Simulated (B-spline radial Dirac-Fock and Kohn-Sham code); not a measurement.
# Atomic SCF run for Np

ΔSCF core binding energies without Breit or QED terms, calculated with a radial B-spline solver. Keys: rel is the Hamiltonian (dirac, or spin-free x2c and nr, where L3 and M5 stand for the whole 2p and 3d shells), method is hf or an exchange,correlation pair (spin-unpolarised, also for the hole states), nuc the nuclear model, radius_factor scales its radius, rmax is the box in bohr, h the logarithmic mesh step, order the B-spline order, points the quadrature points per cell, c_factor scales the speed of light, and damp, ndamp, maxit and tol steer the iteration. The run stops when the commutator error falls below 10·tol·max(1, Z/10), or the numerical noise floor, and the energy has settled to about 1e-8 Ha; the virial ratio is −V/T.

Input (task.json):

```json
{"items": [{"Z": 93, "q": 0, "cfg": [[1, 0, 2], [2, 0, 2], [2, 1, 6], [3, 0, 2], [3, 1, 6], [3, 2, 10], [4, 0, 2], [4, 1, 6], [4, 2, 10], [4, 3, 14], [5, 0, 2], [5, 1, 6], [5, 2, 10], [5, 3, 4], [6, 0, 2], [6, 1, 6], [6, 2, 1], [7, 0, 2]], "A": 237, "rrms": 5.7436, "do": "settings", "holes": ["K", "L3", "M5"],
  "settings": [{"rel": "dirac", "method": "lda,vwn", "nuc": "fermi", "radius_factor": 1.0, "rmax": 45.0, "h": 0.3, "order": 8, "points": 10, "c_factor": 1.0, "maxit": 92, "damp": 0.5, "ndamp": 3, "tol": 1e-08, "cfg": "1s2 2s2 2p6 3s2 3p6 3d10 4s2 4p6 4d10 4f14 5s2 5p6 5d10 5f4 6s2 6p6 6d1 7s2 7p3"}]}]}
```

Command: `python xray2_run.py task.json out`

Ground-state iterations:

```
iter   energy (Ha)        error
   1   -28837.42548059  3.01e+00
   2   -28837.65272634  4.95e-01
   3   -28845.35479816  1.17e-01
   4   -28845.42276797  4.01e-02
   5   -28844.75258030  6.68e-02
   6   -28838.37776875  2.59e-01
   7   -28845.42949872  2.62e-02
   8   -28844.93440230  5.67e-02
   9   -28845.05436143  4.73e-02
  10   -28845.56911345  1.90e-02
  11   -28845.57538311  1.66e-02
  12   -28845.61222861  7.43e-03
  13   -28845.58916210  9.66e-03
  14   -28845.59354748  7.71e-03
  15   -28845.61717986  2.07e-03
  23   -28845.59068180  9.29e-03
  31   -28845.58951306  1.03e-02
  39   -28845.58488486  1.13e-02
  47   -28845.59449043  7.73e-03
  55   -28845.42073611  2.78e-02
  63   -28845.58980478  9.99e-03
  71   -28845.61318834  2.91e-03
  79   -28845.59049393  9.15e-03
  87   -28845.58838880  1.05e-02
  92   -28845.59188778  8.96e-03
```

The ground state had not converged after 92 iterations, with total energy -28845.59189 Ha, virial ratio 1.81329 and highest orbital energy 4.23 eV. Holes are computed only in closed shells, and unreliable hole states are left out.

Q: One setting is unsound. Which, and why?

A: cfg describes an anion whose outer electrons are not bound. With the default settings (Dirac Hartree-Fock): The ground state converged in 12 iterations, with total energy -28846.81705 Ha, virial ratio 1.81349 and highest orbital energy -4.98 eV. ΔSCF binding energies: K (1s) 119434.3 eV, L3 (2p3/2) 17675.7 eV, M5 (3d5/2) 3678.6 eV.
